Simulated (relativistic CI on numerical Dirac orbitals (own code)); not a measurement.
## Fr2+: computed level list

These numbers are calculated, not measured: Dirac-Coulomb-Breit CI, KLI orbitals optimised for each configuration, model QED (radiative potential, 1s self-energy scaled to tabulated hydrogen-like ionisation energies), valence Slater integrals scaled by 0.85, P86 correlation energy added to each configuration (own radial code, finite nucleus).

CI space (outside the closed core [Xe] 4f14 5d10): 6s²6p⁵, 6s²6p⁴6d, 6s6p⁶, 6s²6p⁴6f, 6s²6p⁴7s, 6s²6p⁴7p, 6s6p⁵6d, 6s²6p⁴5f, 6s²6p⁴8s, 6s²6p⁴7d, 6s²6p⁴8p, 6s²6p⁴9s, 6s²6p⁴5g, 6s²6p⁴8d, 6s²6p⁴9p, 6s²6p⁴7f, 6s6p⁵6f, 6s²6p³5f6d, 6s²6p³6d6f, 6s6p⁵7s, 6s²6p³6d², 6s²6p²6d³, 6s²6p²6d²6f, 6s²6p²6d²7s, 6s²6p²6d²7p, 6s6p³6d³, 6p⁵6d², 6p⁴6d³, 6p⁴6d²6f, 6p⁴6d²7s, 6p⁴6d²7p, 6s²6p³6d7s, 6s²6p²6d6f7s, 6s²6p²6d7s², 6s²6p²6d7s7p, 6s6p³6d²7s, 6s²6p³7s², 6s²6p²6f7s², 6s²6p²7s²7p, 6s6p³6d7s². Double excitations out of closed p, d and f shells are left out; levels of such configurations are missing from the list, as are those of other unlisted configurations, and high levels can miss mixing partners. These lack a partner that the ground configuration has and come out too high: 6s²6p⁴5f, 6s²6p⁴8s, 6s²6p⁴7d, 6s²6p⁴8p, 6s²6p⁴9s.

The lowest level is 6s²6p⁵ ²P°3/2, with 98 % of that term; Hund's rules for 6s²6p⁵ give ²P° with J = 3/2, in agreement.

```
No.  Configuration  Term     J  E (cm⁻¹)   %  Landé g      jj configuration (%)
  1         6s²6p⁵   ²P°   3/2       0.0  98    1.334              6p3/2^3 (98)
  2         6s²6p⁵   ²P°   1/2   39734.2  97    0.665        6p1/2 6p3/2^4 (97)
  3      6p⁴(3P)6d    ⁴D   3/2  113745.4  42    1.191        6p3/2^2 6d3/2 (96)
  4      6p⁴(3P)6d    ⁴D   5/2  113988.3  55    1.304        6p3/2^2 6d3/2 (76)
  5      6p⁴(1D)6d    ²P   1/2  114797.4  44    1.145        6p3/2^2 6d3/2 (78)
  6      6p⁴(3P)6d    ⁴D   7/2  115040.7  57    1.328        6p3/2^2 6d5/2 (75)
  7      6p⁴(3P)7s    ⁴P   5/2  115273.9  71    1.488           6p3/2^2 7s (92)
  8      6p⁴(3P)7s    ²P   3/2  117031.8  44    1.233           6p3/2^2 7s (77)
  9      6p⁴(3P)6d    ⁴F   9/2  117777.7  73    1.276        6p3/2^2 6d5/2 (98)
 10      6p⁴(1D)6d    ²S   1/2  117904.8  29    1.756        6p3/2^2 6d5/2 (67)
 11      6p⁴(3P)6d    ²F   7/2  119668.5  53    1.089        6p3/2^2 6d3/2 (77)
 12      6p⁴(1S)6d    ²D   3/2  127211.5  41    1.129        6p3/2^2 6d3/2 (45)
 13      6p⁴(1S)7s    ²S   1/2  129756.3  46    2.036           6p3/2^2 7s (85)
 14      6p⁴(1S)6d    ²D   5/2  130912.7  36    1.212        6p3/2^2 6d5/2 (86)
 15      6p⁴(1S)6d    ²D   3/2  133224.9  35    0.901        6p3/2^2 6d3/2 (45)
 16      6p⁴(1S)6d    ²D   5/2  134986.3  42    1.124        6p3/2^2 6d5/2 (74)
 17      6p⁴(3P)7p   ⁴P°   3/2  141300.9  39    1.526        6p3/2^2 7p1/2 (96)
 18      6p⁴(3P)7p   ²D°   5/2  142025.6  33    1.265        6p3/2^2 7p1/2 (96)
 19      6p⁴(3P)7p   ²P°   1/2  147552.0  63    1.246        6p3/2^2 7p3/2 (80)
 20      6p⁴(3P)7p   ²D°   5/2  148272.5  48    1.345        6p3/2^2 7p3/2 (96)
 21      6p⁴(3P)7p   ⁴D°   7/2  148663.5  74    1.357        6p3/2^2 7p3/2 (98)
 22          6s6p⁶    ²S   1/2  148881.5  31    1.954  6p1/2 6p3/2^3 6d3/2 (43)
 23      6p⁴(3P)6d    ⁴D   1/2  150330.7  70    0.416  6p1/2 6p3/2^3 6d3/2 (85)
 24      6p⁴(3P)7p   ²P°   3/2  153222.2  49    1.352        6p3/2^2 7p3/2 (96)
 25      6p⁴(3P)6d    ⁴D   3/2  153361.6  36    1.224  6p1/2 6p3/2^3 6d3/2 (52)
 26      6p⁴(1S)7p   ²P°   1/2  154230.3  46    0.769        6p3/2^2 7p1/2 (78)
 27      6p⁴(3P)7s    ⁴P   3/2  155396.1  50    1.458     6p1/2 6p3/2^3 7s (60)
 28      6p⁴(3P)6d    ⁴F   7/2  155831.3  46    1.283  6p1/2 6p3/2^3 6d5/2 (96)
 29      6p⁴(3P)6d    ²D   5/2  157907.4  29    1.213  6p1/2 6p3/2^3 6d3/2 (40)
 30      6p⁴(3P)5f   ⁴F°   7/2  159145.9  63    1.194        6p3/2^2 5f5/2 (62)
 31      6p⁴(3P)7s    ²P   1/2  159162.2  63    1.314     6p1/2 6p3/2^3 7s (93)
 32      6p⁴(3P)5f   ⁴F°   5/2  159209.7  51    1.028        6p3/2^2 5f5/2 (95)
 33      6p⁴(3P)5f   ⁴F°   9/2  159759.1  59    1.256        6p3/2^2 5f7/2 (86)
 34      6p⁴(1D)5f   ²D°   3/2  160670.9  43    0.746        6p3/2^2 5f5/2 (84)
 35      6p⁴(1S)7p   ²P°   3/2  160923.8  53    1.330        6p3/2^2 7p3/2 (94)
 36      6p⁴(3P)6d    ²F   5/2  161071.6  64    1.010  6p1/2 6p3/2^3 6d3/2 (49)
 37      6p⁴(3P)6d    ²P   3/2  161124.4  44    1.297  6p1/2 6p3/2^3 6d5/2 (70)
 38      6p⁴(1D)6d    ²G   7/2  162062.6  61    0.998  6p1/2 6p3/2^3 6d3/2 (97)
 39      6p⁴(3P)5f   ⁴G°  11/2  162619.5  72    1.223        6p3/2^2 5f7/2 (98)
 40      6p⁴(1D)6d    ²G   9/2  162911.9  72    1.169  6p1/2 6p3/2^3 6d5/2 (97)
 41      6p⁴(1D)7s    ²D   5/2  163598.3  31    1.283  6p1/2 6p3/2^3 6d5/2 (48)
 42      6p⁴(3P)5f   ²G°   9/2  164094.6  49    1.063        6p3/2^2 5f5/2 (88)
 43      6p⁴(3P)5f   ⁴D°   1/2  164619.9  70    0.197        6p3/2^2 5f5/2 (96)
 44      6p⁴(1D)7s    ²D   3/2  165045.2  55    1.034     6p1/2 6p3/2^3 7s (71)
 45      6p⁴(3P)5f   ⁴D°   3/2  166698.6  37    1.123        6p3/2^2 5f7/2 (83)
```

Energies count from the lowest computed level; ° marks odd parity. Percentages are summed over parent terms; the parents shown are those of the largest component, closed shells are left out there. Filled j subshells are mostly left out of the jj labels.

The mean weight of the leading LS term, summed over parents, in these 45 levels is 52 %, and that of the leading jj configuration (from the same eigenvectors) 80 %, so jj coupling describes them better and the LS labels are nominal.

Correlation outside the listed configurations is missing or only estimated: errors of thousands of cm⁻¹ between configurations and terms are usual at this charge. Rates and lifetimes follow the computed energies and can be off by large factors. The fine structure of a lone outer electron comes out too small, for d and f at times inverted, and misplaced configurations move strength between like terms.

LS names give the leading component of a level, which can be under half, so a name can repeat, a term be missing and a line seem to break the LS rules.

Cost: the run behind this needed 12 s on one thread of Arm Neoverse V2. The host was shared with other jobs.
